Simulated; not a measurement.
Reactions of C2H7AlSi, SMILES `[CH3][Al]1[CH2][SiH2]1`.

Isolated molecules relaxed with PBE0-D4/def2-TZVP; ΔE leaves out vibrations. CCSD(T)/CBS is the MP2 limit (def2-TZVPP, def2-QZVPP) plus CCSD(T) − MP2 in def2-TZVPP, frozen cores. This one scheme is used for every species, atoms too. DFT in def2-TZVPP. No spin–orbit coupling; open shells (•) take unrestricted orbitals. Spin–orbit coupling would lower the free atoms: a little for Al, C, Si. Each species was taken in one conformer, which may not be the lowest.

```
                                                                                              reaction  r2SCAN-D4 (kJ/mol)  CCSD/CBS(def2) (kJ/mol)  CCSD(T)/CBS(def2) (kJ/mol)
                                            `[CH3][Al]1[CH2][SiH2]1` + H₂ → `[CH2]1[AlH][SiH2]1` + CH₄                 -18                      -25                         -20
                                                      `[CH3][Al]1[CH2][SiH2]1` → `[AlH2][CH]1C[SiH2]1`                  27                       21                          21
                                     `[CH3][Al]1[CH2][SiH2]1` + SiH₄ → `[SiH3][Al]1[CH2][SiH2]1` + CH₄                 -21                      -16                         -17
                                                    `[CH3][Al]1[CH2][SiH2]1` → Al• + 2 C• + 7 H• + Si•                3697                     3629                        3676
                                         `[CH3][Al]1[CH2][SiH2]1` + H–F → `[F][Al]1[CH2][SiH2]1` + CH₄                -182                     -180                        -178
                                   `[CH3][Al]1[CH2][SiH2]1` → `[CH2]1[AlH][SiH2]1` + `[CH2]` (triplet)                 464                      471                         483
`[CH3][Al]1[CH2][SiH2]1` + `FC[SiH]([SiH3])[SiH3]` → `[CH3][Al]1[CH2][SiH]1F` + `C[SiH]([SiH3])[SiH3]`                -241                     -246                        -246
                      `[CH3][Al]1[CH2][SiH2]1` + `FB(F)[SiH3]` → `C[SiH2]B(F)F` + `[CH2]1[AlH][SiH2]1`                   8                        6                           7
                                        `[CH3][Al]1[CH2][SiH2]1` + HCl → `[Cl][Al]1[CH2][SiH2]1` + CH₄                -166                     -165                        -164
                     `[CH3][Al]1[CH2][SiH2]1` + `NB(N)O[SiH3]` → `[SiH3][Al]1[CH2][SiH2]1` + `COB(N)N`                 173                      181                         179
```

Largest T1 diagnostic: 0.018, for Al•.

Wall times of runs on species here (2 to 14 atoms): PBE0-D4/def2-TZVPP single point (19 runs), 0.05 to 6 s each on 2 to 4 threads, plus one NVIDIA H100 GPU for one of the runs; r2SCAN-D4/def2-TZVPP single point (19 runs), 0.2 to 9.5 s each on 2 to 4 threads, plus one NVIDIA H100 GPU for one of the runs; MP2/def2-QZVPP single point (13 runs), 4.8 to 36 s each on 2 to 4 threads, plus one NVIDIA H100 GPU for one of the runs; PBE0-D4/def2-TZVP vibrational analysis (16 runs), 0.15 s to 4.2 min each on 2 to 4 threads. They ran on various AMD EPYC, Arm Neoverse and Intel Xeon processors (where recorded). Some hosts and some GPUs were shared with other jobs. The program was a development build.
